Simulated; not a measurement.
Program: an electronic-structure code. Geometries: PBE0-D4/def2-TZVP. ΔE: electronic, gas phase. CBS: MP2 limit from def2 TZ/QZ plus the TZ coupled-cluster correction, frozen cores. This one scheme is used for every species. Functionals use def2-TZVPP. One conformer a species, not always the lowest.

`BCC(B)O` + `N#CO` → `BOC#N` + `BCCO`  (ligand exchange at a B–C bond)

| level | ΔE (eV) |
| --- | --- |
| B2PLYP | -1.42 |
| HF/def2-QZVPP | -1.58 |
| SCS-MP2/def2-QZVPP | -1.42 |
| MP2/CBS(def2) | -1.36 |

Question: What does CCSD(T)/CBS give? (Estimate.)

Answer: the program gave: -1.36 eV. The listed levels differ from it by -0.06, -0.22, -0.06, 0.00 eV.

Largest T1 diagnostic among the species: 0.016.

The D4 term adds +0.05 eV with B3LYP and +0.03 eV with PBE0; it sums over pairs of atoms, weighted by their polarisabilities, and B3LYP, whose exchange is more repulsive, gets the larger term. In def2-TZVPP, CCSD(T) changes the Hartree–Fock value by +0.20 eV (the triples alone add +0.02 eV) and MP2 changes it by +0.20 eV.

B3LYP here is the variant with VWN-RPA as its local correlation; programs differ in this.

CCSD(T)/CBS has its own doubt, a few kJ/mol and more with outer-core shells, so smaller differences from it don't rank the levels.

Wall-clock times of runs on species here (4 to 13 atoms): PBE0-D4/def2-TZVPP single point (4 runs), 1.6 to 2.6 s each; CCSD(T)/def2-TZVPP single point (4 runs), 6.6 s to 2 min each. They ran on 2 to 4 threads of various AMD EPYC, Arm Neoverse and Intel Xeon processors. The hosts were shared, so the times are rough. The program was a development build.
